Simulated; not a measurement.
Values are calculated unless marked as measured or tabulated.
Task: Spin polarisation of the 7s1 shell in Fr. Start: [Rn] 7s(up 0.5, down 0.5); electrons of 7s are moved from spin down to spin up, other shells keep equal spins. Level of theory: scalar-relativistic Kohn-Sham, PBE, spin-polarised, spherical densities, point nucleus (a radial shooting solver on a logarithmic mesh with Libxc functionals). Estimate the energy gained and the exchange splitting at a moment of 0.75 Bohr magnetons.

Result: At moment 0.75 the spin-polarisation energy is -0.063 eV and the 7s exchange splitting 0.340 eV, that is 0.453 eV per Bohr magneton; E = -I m^2/4 would give I = 0.446 eV.

Timing: two timed runs behind this needed 0.3 s of wall time each, on one thread (processor not recorded).
